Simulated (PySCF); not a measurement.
CH$_{2}$Cl, charge +1, singlet, geometry from GFN2-xTB (a state made from the parent by changing its charge), with bond 3-1 at 1.3 times its length; B3LYP/6-31G in PySCF.

The PySCF input:
```python
from pyscf import gto, scf, dft

mol = gto.M(
    atom='''
C    -1.021797    0.004419   -0.058021
Cl    0.547970   -0.002370    0.031115
H    -1.757894    1.226034   -0.106429
H    -1.596681   -0.930351   -0.085580
''',
    basis='6-31g',
    charge=1,
    spin=0,
    verbose=4,
)

mf = dft.RKS(mol)
mf.xc = 'b3lyp'
mf.init_guess = '1e'
mf = mf.newton()
mf.kernel()
```

What does PySCF print? Leave out banner, timings and long lists.


```
PySCF version 2.14.0

[INPUT] verbose = 4
[INPUT] num. atoms = 4
[INPUT] num. electrons = 24
[INPUT] charge = 1
[INPUT] spin (= nelec alpha-beta = 2S) = 0
[INPUT] symmetry False subgroup None
[INPUT] Mole.unit = angstrom
[INPUT] Symbol           X                Y                Z      unit          X                Y                Z       unit  Magmom
[INPUT]  1 C     -1.021797000000   0.004419000000  -0.058021000000 AA   -1.930916484902   0.008350699744  -0.109643799473 Bohr   0.0
[INPUT]  2 Cl     0.547970000000  -0.002370000000   0.031115000000 AA    1.035513224478  -0.004478650915   0.058798828366 Bohr   0.0
[INPUT]  3 H     -1.757894000000   1.226034000000  -0.106429000000 AA   -3.321938216016   2.316868479405  -0.201121661711 Bohr   0.0
[INPUT]  4 H     -1.596681000000  -0.930351000000  -0.085580000000 AA   -3.017289798297  -1.758108589715  -0.161722761740 Bohr   0.0

nuclear repulsion = 46.9744749175984
number of shells = 16
number of NR pGTOs = 76
number of NR cGTOs = 26
basis = 6-31g
ecp = {}

******** <class 'pyscf.soscf.newton_ah.SecondOrderRKS'> ********
method = SecondOrderRKS
initial guess = 1e
damping factor = 0
level_shift factor = 0
DIIS = <class 'pyscf.scf.diis.CDIIS'>
diis_start_cycle = 1
diis_space = 8
diis_damp = 0
SCF conv_tol = 1e-09
SCF conv_tol_grad = None
SCF max_cycles = 50
direct_scf = True
direct_scf_tol = 1e-13
XC library pyscf.dft.libxc version 7.1.2
    S. Lehtola, C. Steigemann, M. J. T. Oliveira, and M. A. L. Marques,  SoftwareX 7, 1–5 (2018)
XC functionals = b3lyp
    P. J. Stephens, F. J. Devlin, C. F. Chabalowski, and M. J. Frisch,  J. Phys. Chem. 98, 11623 (1994)
radial grids:
    Treutler-Ahlrichs [JCP 102, 346 (1995); DOI:10.1063/1.469408] (M4) radial grids

becke partition: Becke, JCP 88, 2547 (1988); DOI:10.1063/1.454033
pruning grids: <function nwchem_prune>
grids dens level: 3
symmetrized grids: False
atomic radii adjust function: <function treutler_atomic_radii_adjust>
small_rho_cutoff = 0
******** <class 'pyscf.dft.rks.RKS'> Newton solver flags ********
SCF tol = 1e-09
conv_tol_grad = None
max. SCF cycles = 50
direct_scf = True
direct_scf_tol = 1e-13
max_cycle_inner = 12
max_stepsize = 0.05
ah_start_tol = 1e+09
ah_level_shift = 0
ah_conv_tol = 1e-12
ah_lindep = 1e-14
ah_start_cycle = 1
ah_max_cycle = 40
ah_grad_trust_region = 2.5
kf_interval = 4
kf_trust_region = 5
canonicalization = True
Set conv_tol_grad to 3.16228e-05
Initial guess from hcore.
  HOMO = -10.6053443683465  LUMO = -10.4663646758953  gap/eV = 3.78183
tot grids = 52616
  HOMO = -0.11797509671399  LUMO = -0.0151859639523284  gap/eV = 2.79703
Initial guess E= -489.614526306853  |g|= 3.38562
macro= 0  E= -495.322580653605  delta_E= -5.70805  |g|= 3.42059  3 KF 15 JK
macro= 1  E= -498.084661289415  delta_E= -2.76208  |g|= 1.47877  3 KF 15 JK
macro= 2  E= -498.990883176297  delta_E= -0.906222  |g|= 0.653821  3 KF 12 JK
macro= 3  E= -499.027979991811  delta_E= -0.0370968  |g|= 0.0469069  3 KF 9 JK
macro= 4  E= -499.028033195101  delta_E= -5.32033e-05  |g|= 9.18891e-05  3 KF 12 JK
macro= 5  E= -499.0280331951  delta_E= 5.68434e-13  |g|= 1.16746e-05  1 KF 2 JK
Canonicalize SCF orbitals
macro X = 6  E=-499.0280331951  |g|= 1.16746e-05  total 17 KF 72 JK
converged SCF energy = -499.0280331951
```
